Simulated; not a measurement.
Reaction (ligand exchange at the Si–O bond): `[SiH3][O][Al]([Cl])[Br]` + `NC(=O)S` → `O=C(S)N[SiH3]` + `[OH][Al]([Cl])[Br]`

Gas-phase electronic energies from the program, PBE0-D4/def2-TZVP geometries. CCSD(T)/CBS adds triple-zeta CCSD(T) − MP2 to the extrapolated MP2 energy (def2 sets, frozen cores). DFT in def2-TZVPP. B3LYP here is the variant with VWN-RPA as its local correlation; programs differ in this. For Br outer-core shells are correlated without core-valence functions, which leaves a few kJ/mol of doubt a bond. Scalar relativity is left out up to krypton. One conformer a species, not always the lowest.

CCSD(T)/CBS gives +0.55 eV.

**Question.** Another level gave +0.57 eV. Which?
A. HF/def2-TZVPP
B. B3LYP/def2-TZVPP
C. PBE/def2-TZVPP
D. ωB97X-V/def2-TZVPP

**Answer.** D. ωB97X-V 0.57, PBE 0.51, HF/def2-TZVPP 0.76, B3LYP 0.62 eV.

Largest T1 diagnostic among the species: 0.015.

In def2-TZVPP, CCSD(T) changes the Hartree–Fock value by −0.22 eV (the triples alone add −0.04 eV) and MP2 changes it by −0.23 eV. From PBE to PBE0 (25 % exact exchange), in def2-TZVPP and without D4, ΔE moves by +0.05 eV.

CCSD(T)/CBS has its own doubt, a few kJ/mol and more with outer-core shells, so smaller differences from it don't rank the levels.

Wall times of runs on species here (5 to 10 atoms): PBE0-D4/def2-TZVPP single point (4 runs), 1.4 to 6 s each; CCSD(T)/def2-TZVPP single point (4 runs), 36 s to 2.2 min each. They ran on 2 to 4 threads of various AMD EPYC and Arm Neoverse processors (where recorded). Some hosts were shared, so the times are rough. The program was a development build.
